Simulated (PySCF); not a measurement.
Members of one family of related compounds. Theory: TDDFT CAM-B3LYP/def2-SVPD, vertical, gas phase, core orbitals frozen in the response (PySCF 2.14.0, density-fitted response routines). Geometries: PBE0-D3(BJ)/def2-SVP; one conformer of each isolated species. Triplets are in the Tamm–Dancoff approximation.

Question: Rank by computed lowest triplet energy, lowest first.
A. `C(C([SiH3])[SiH3])[SiH3]`
B. `FC(F)OC([SiH3])[SiH3]`
C. `[SiH3]C([SiH3])C1CCC1`
D. `NCC([SiH3])[SiH3]`

Answer: D (6.06 eV), A (6.83 eV), B (7.10 eV), C (7.24 eV).

| SMILES | T1 (eV) | HOMO (eV) | first f ≥ 0.01 (nm) | α (au) | LUMO (eV) | S1 mainly |
| --- | --- | --- | --- | --- | --- | --- |
| NCC([SiH3])[SiH3] | 6.06 | -8.59 | 195 | 89.8 | 1.05 | H→L (63%) |
| [SiH3]CC([SiH3])[SiH3] | 6.83 | -9.26 | 161 | 108.4 | 0.85 | H→L (90%) |
| FC(F)OC([SiH3])[SiH3] | 7.10 | -9.71 | 166 | 86.6 | 0.85 | H→L (85%) |
| [SiH3]C([SiH3])C1CCC1 | 7.24 | -9.29 | 164 | 112.4 | 1.13 | H→L (79%) |

H and L stand for HOMO and LUMO.

- `NCC([SiH3])[SiH3]`: Löwdin shares by element: HOMO nitrogen 60%, carbon 14% or more, hydrogen 13% or more; LUMO silicon 36%, carbon 11% or more, hydrogen 5% or more (atoms not listed hold the other 48%).
- `[SiH3]CC([SiH3])[SiH3]`: Löwdin shares by element: HOMO carbon 44%, silicon 26% or more (atoms not listed hold the other 30%); LUMO silicon 45%, carbon 8% or more (atoms not listed hold the other 47%).
- `FC(F)OC([SiH3])[SiH3]`: Löwdin shares by element: HOMO oxygen 30%, carbon 27% or more, silicon 23% (atoms not listed hold the other 19%); LUMO silicon 38%, hydrogen 12% or more, carbon 9% or more (atoms not listed hold the other 41%).
- `[SiH3]C([SiH3])C1CCC1`: Löwdin shares by element: HOMO carbon 37% or more, silicon 23% (atoms not listed hold the other 40%); LUMO silicon 41%, hydrogen 11% or more (atoms not listed hold the other 48%).

Without π bonds the low states are Rydberg-like; a valence basis with one diffuse set may place them up to an eV too high.

Run times: 4 timed runs behind this (TDDFT CAM-B3LYP/def2-SVPD; inputs of 15 to 21 atoms) took 1.8 to 15 min of wall time each, on one thread of various Arm Neoverse and Intel Xeon processors. The hosts were shared with other jobs, which can slow a run.
